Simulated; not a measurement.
Reactions of H7NO2Si2, SMILES `N[SiH](O)[SiH2]O`.

Calculated with an electronic-structure code (gas phase, PBE0-D4/def2-TZVP geometries, no zero-point term in ΔE). CCSD(T)/CBS is the MP2 limit (def2-TZVPP, def2-QZVPP) plus CCSD(T) − MP2 in def2-TZVPP, frozen cores. This one scheme is used for every species. DFT in def2-TZVPP. B3LYP here is the variant with VWN-RPA as its local correlation; programs differ in this. Open shells (•) are unrestricted, without spin–orbit coupling. For Ga outer-core shells are correlated without core-valence functions, which leaves a few kJ/mol of doubt a bond. Scalar relativity is left out up to krypton. One conformer a species, not always the lowest.

```csv
reaction,CCSD(T)/CBS(def2) (kcal/mol)
`N[SiH](O)[SiH2]O` + `N[SiH](N)F` → `N[Si@H](O)N[Si@@H](N)F` + silanol,?
`N[SiH](O)[SiH2]O` + `C=[C]([AlH2])S` → `C=[C]([AlH2])[SiH2]O` + `N[SiH](O)S`,-29.8
`N[SiH](O)[SiH2]O` + `[CH3][Ga]([CH3])[NH2]` → `C[SiH2][SiH](N)O` + `[CH3][Ga]([NH2])[OH]`,3.4
`N[SiH](O)[SiH2]O` + `N[SiH](O)Cl` → `N[Si@H](Cl)O[Si@@H](N)O` + silanol,-35.8
`N[SiH](O)[SiH2]O` + SiH₄ → `N[SiH](O)[SiH3]` + silanol,-0.5
`N[SiH](O)[SiH2]O` + `C=C[SiH](O)F` → `C=C[SiH](O)[SiH2]O` + `N[SiH](O)F`,?
`N[SiH](O)[SiH2]O` → `O[SiH2]`• + `N[SiH]O`•,?
`N[SiH](O)[SiH2]O` + H₂S → `O[SiH2][SiH](O)S` + NH₃,-1.7
`N[SiH](O)[SiH2]O` + CH₄ → `C[SiH2][SiH](N)O` + H₂O,21.0
`N[SiH](O)[SiH2]O` + NH₃ → `N[SiH2][SiH](N)O` + H₂O,9.5
```

(1) Fill in the missing values. (Estimate.)

Largest T1 diagnostic: 0.015, for `O[SiH2]`•.

Results:

(1) Computed: `N[SiH](O)[SiH2]O` + `N[SiH](N)F` → `N[Si@H](O)N[Si@@H](N)F` + silanol: -23.9 kcal/mol; `N[SiH](O)[SiH2]O` + `C=C[SiH](O)F` → `C=C[SiH](O)[SiH2]O` + `N[SiH](O)F`: -0.5 kcal/mol; `N[SiH](O)[SiH2]O` → `O[SiH2]`• + `N[SiH]O`•: +81.7 kcal/mol.

Wall-clock times of runs on species here (3 to 15 atoms): PBE0-D4/def2-TZVPP single point (25 runs), 0.2 to 5 s each on 2 to 4 threads, plus one NVIDIA H100 GPU for 3 of the runs; PBE0-D4/def2-TZVP vibrational analysis (19 runs), 0.8 s to 3 min each on 2 to 4 threads. They ran on various AMD EPYC, Arm Neoverse and Intel Xeon processors (where recorded). Some hosts and some GPUs were shared, and the program was a development build.
